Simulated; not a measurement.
Gas-phase electronic energies from the program, PBE0-D4/def2-TZVP geometries. CCSD(T)/CBS is the MP2 limit (def2-TZVPP, def2-QZVPP) plus CCSD(T) − MP2 in def2-TZVPP, frozen cores. This one scheme is used for every species. Double bonds are as drawn, so ΔE can hold a change between cis and trans. DFT in def2-TZVPP. One conformer a species, not always the lowest.

Consider the formal exchange of groups at a C–N bond: `N/C(O)=C\O` + `[SiH3]Cl` → `O/C=C(\O)[SiH2]Cl` + NH₃.

Task: Is it downhill or uphill in electronic energy at CCSD(T)/CBS, and by how much? (Best estimate.)

Result: The calculation gave: Downhill: ΔE = -0.70 eV.

Task: What do these levels give: r2SCAN-D4, ωB97X-V, PBE0, MP2/def2-QZVPP, MP2/CBS(def2), CCSD/CBS(def2)? (Estimate.)

Result: the program gave: r2SCAN-D4 -0.67, ωB97X-V -0.60, PBE0 -0.59, MP2/def2-QZVPP -0.74, MP2/CBS(def2) -0.76, CCSD/CBS(def2) -0.68 eV.

Largest T1 diagnostic among the species: 0.012.

The D4 term adds −0.07 eV with B3LYP and −0.04 eV with PBE0; it sums over pairs of atoms, weighted by their polarisabilities, and B3LYP, whose exchange is more repulsive, gets the larger term. In def2-TZVPP, CCSD(T) changes the Hartree–Fock value by −0.11 eV (the triples alone add −0.02 eV) and MP2 changes it by −0.17 eV.

B3LYP here is the variant with VWN-RPA as its local correlation; programs differ in this.

Wall-clock times of runs on species here (4 to 11 atoms): PBE0-D4/def2-TZVPP single point (4 runs), 0.46 to 4.2 s each; CCSD(T)/def2-TZVPP single point (4 runs), 1.6 s to 5.2 min each. They ran on 2 to 4 threads of various AMD EPYC and Arm Neoverse processors (where recorded). Some hosts were shared with other jobs. The program was a development build.
